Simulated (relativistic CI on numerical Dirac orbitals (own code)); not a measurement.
Energy levels of Og VI

Calculated at this level of theory: Dirac-Coulomb-Breit CI, KLI orbitals optimised for each configuration, QED by a radiative potential, valence Slater integrals scaled by 0.85, P86 correlation energy added to each configuration (own radial code, finite nucleus).

CI space (outside the closed core [Rn] 5f14): 6d10 7s2 7p, 6d10 7s2 7d, 6d10 7s 7p2, 6d10 7s2 6f, 6d10 7s2 8s, 6d10 7s2 7f, 6d10 7p3, 6d10 7s2 8p, 6d10 7s 7p 7d, 6d9 7s2 7p 6f, 6d10 7s2 9s, 6d10 7s2 8d, 6d9 7s2 7p2, 6d10 7s 7p 7f, 6d10 7s2 9p, 6d10 7s2 5g, 6d10 7s2 10s, 6d10 7s2 8f, 6d10 7s2 9d, 6d10 7s 7p 6f, 6d10 7s 7p 8s, 6d10 7s 6f2, 6d10 7s 6f 7d, 6d10 7s 7p 8p, 6d10 7s 7d2, 6d10 7p2 6f, 6d9 7s2 7p 8s, 6d10 7p 6f2, 6d10 6f2 7d, 6d10 6f3, 6d10 6f2 8s, 6d10 6f2 7f, 6d10 6f2 8p, 6d10 7p 7d2, 6d10 7d3, 6d10 6f 7d2, 6d10 7d2 8s, 6d10 7d2 7f, 6d10 7d2 8p, 6d10 7p 7f2, 6d10 7d 7f2, 6d10 6f 7f2, 6d10 7f2 8s, 6d10 7f3, 6d10 7f2 8p, 6d10 7p 5g2, 6d10 5g2 7d, 6d10 5g2 6f, 6d10 5g2 8s, 6d10 5g2 7f, 6d10 5g2 8p. Double excitations out of closed p, d and f shells are left out; levels of such configurations are missing from the list, as are those of other unlisted configurations, and high levels can miss mixing partners. These lack a partner that the ground configuration has and come out too high: 6d9 7s2 7p 6f, 6d9 7s2 7p2, 6d9 7s2 7p 8s, 6d10 7s2 9s, 6d10 7s2 8d.

The lowest level is 6d10 7s2 7p 2P°_1/2, with 100 % of that term; Hund's rules for 6d10 7s2 7p give 2P° with J = 1/2, in agreement.

```csv
No.,Configuration,Term,J,E (cm⁻¹),%,Landé g,Lifetime (s)
1,6d10 7s2 7p,2P°,1/2,0,100,0.665,
2,6d10 7s 7p2,4P,1/2,115997,57,2.171,6.48e-10
3,6d10 7s2 7p,2P°,3/2,116519,99,1.334,4.83e-05
4,6d9 7s2 7p2,2D,5/2,182893,35,1.208,3.93e-06
5,6d10 7s 7p2,4P,3/2,214444,87,1.626,4.29e-09
6,6d10 7s 7p2,2D,5/2,225548,54,1.341,1.18e-08
7,6d10 7s 7p2,2D,3/2,233606,47,0.974,1.86e-10
8,6d10 7s 7p2,2P,1/2,235658,51,1.439,3.65e-11
9,6d10 7s2 7d,2D,3/2,237491,36,0.829,1.27e-09
10,6d10 7s2 6f,2F°,5/2,238925,99,0.857,1.08e-06
11,6d10 7s2 6f,2F°,7/2,240143,99,1.143,7.91e-07
12,6d10 7s2 8s,2S,1/2,242704,71,1.797,1.35e-10
13,6d10 7s2 7d,2D,3/2,250730,60,0.827,2.91e-11
14,6d10 7s2 7d,2D,5/2,256876,91,1.217,1.10e-10
15,6d10 7s2 8p,2P°,1/2,280942,99,0.668,1.08e-09
16,6d9 7s2 7p2,4D,7/2,291365,52,1.323,2.22e-06
17,6d9 7s2 7p2,2P,3/2,297056,42,1.283,5.83e-10
18,6d9 7s2 7p2,2G,9/2,298776,64,1.188,1.50e-06
19,6d9 7s2 7p2,4P,5/2,298892,43,1.254,1.13e-08
20,6d9 7s2 7p2,2D,5/2,300428,62,1.181,1.58e-08
21,6d9 7s2 7p2,2S,1/2,300796,44,1.341,4.45e-11
22,6d9 7s2 7p2,2D,3/2,302269,52,1.019,3.46e-11
23,6d9 7s2 7p2,2F,7/2,305332,67,1.163,5.04e-06
24,6d10 7s2 8p,2P°,3/2,316562,98,1.335,2.63e-10
25,6d10 7s 7p 6f,4G,5/2,333946,59,0.782,
26,6d10 7s 7p 6f,4G,7/2,339219,39,1.113,
27,6d10 7s 7p2,4P,5/2,340309,42,1.287,4.22e-10
28,6d9 7s2 7p2,4D,1/2,342748,79,0.219,9.40e-10
29,6d10 7s 7p 8s,4P°,1/2,343339,81,2.289,9.83e-11
30,6d10 7s 7p 7d,4F°,3/2,344606,57,0.687,4.67e-10
31,6d10 7s 7p 6f,4D,7/2,344714,33,1.181,
32,6d9 7s2 7p2,4F,3/2,347786,31,0.823,5.97e-10
33,6d10 7s 7p 6f,4F,5/2,349973,20,1.138,
34,6d10 7s 7p2,2P,3/2,349980,20,0.915,1.30e-10
35,6d10 7s 7p 6f,4G,9/2,350454,36,1.195,
36,6d9 7s2 7p2,4F,5/2,352770,42,1.029,2.35e-09
37,6d10 7s 7p 8s,4P°,3/2,353023,47,1.429,6.73e-11
38,6d9 7s2 7p2,2G,7/2,353036,45,1.010,1.04e-08
39,6d10 7s 7p2,2S,1/2,354738,40,1.902,4.54e-10
40,6d10 7s 7p 7d,4F°,5/2,355502,54,1.040,3.79e-10
41,6d10 7s 7p2,2P,3/2,357297,21,0.925,1.51e-10
42,6d10 7s 7p 6f,2G,7/2,357820,56,1.011,
43,6d10 7s 7p 7d,2F°,5/2,358346,28,1.218,1.01e-10
44,6d10 7s 7p 8s,2P°,1/2,359172,86,0.872,1.10e-10
45,6d10 7s 7p 7d,2D°,3/2,359330,16,1.209,1.10e-10
46,6d10 7s 7p 6f,2D,5/2,359403,40,1.029,
47,6d10 7s2 9s,2S,1/2,361751,57,1.782,6.09e-11
48,6d9 7s2 7p2,2F,5/2,362063,28,1.122,1.36e-10
49,6d10 7s 7p 7d,4D°,3/2,362644,32,1.228,2.81e-11
50,6d10 7s 7p 7d,4D°,1/2,363420,59,0.407,2.48e-11
51,6d10 7s2 7f,2F°,7/2,365379,75,1.169,
52,6d10 7s2 7f,2F°,5/2,366179,84,0.922,
53,6d10 7s2 8d,2D,3/2,366418,42,1.033,6.74e-11
54,6d10 7s2 9s,2S,1/2,368812,41,1.776,3.27e-11
55,6d10 7s 7p 7d,4F°,7/2,371419,33,1.228,8.54e-11
56,6d10 7s2 8d,2D,3/2,371616,47,0.996,4.39e-11
57,6d10 7s 7p 7d,2F°,5/2,371959,40,1.127,7.47e-11
58,6d10 7s2 8d,2D,5/2,373530,89,1.197,1.60e-10
59,6d10 7s 7p 8p,4D,1/2,382564,67,0.399,3.18e-10
60,6d10 7s2 9p,2P°,1/2,384444,98,0.662,5.99e-10
61,6d10 7p3,2P°,3/2,384796,23,1.265,2.36e-11
62,6d10 7s2 5g,2G,7/2,388636,96,0.892,1.07e-10
63,6d10 7s2 5g,2G,9/2,388964,94,1.117,1.04e-10
64,6d10 7s 7p 8p,4D,3/2,394589,44,1.147,1.38e-10
65,6d10 7s 7p 8p,4P,1/2,399099,43,1.787,2.37e-10
66,6d10 7s2 9p,2P°,3/2,401311,99,1.334,3.50e-10
67,6d9 7s2 7p 6f,4D,1/2,401782,74,0.260,
68,6d9 7s2 7p 6f,4D,3/2,406433,51,1.006,
69,6d9 7s2 7p 6f,4F,5/2,412895,34,1.091,
70,6d9 7s2 7p 6f,4P,1/2,414169,43,1.861,
```

Energies count from the lowest computed level; ° marks odd parity; lifetimes are radiative, by E1, M1, E2, M2, E3 decay to levels of this space only; some are left blank where a channel outside the calculation adds to the decay or the decay crosses a small, uncertain gap.

The mean weight of the leading LS term, summed over parents, in these 70 levels is 57 %, and that of the leading jj configuration (from the same eigenvectors) 80 %, so jj coupling describes them better and the LS labels are nominal.

At this charge configurations can still be misplaced by up to about 7 % of their energy. Levels and lines within the n = 5 or 6 shells can be off by up to 10 % or somewhat more, and those that change n by about 2 %, since core polarisation is missing.

LS names give the leading component of a level, which can be under half, so a name can repeat, a term be missing and a line seem to break the LS rules.

Time and hardware: the calculation behind this took 10 s (wall time) on one thread of Arm Neoverse V1. The host was shared, so the time is rough.
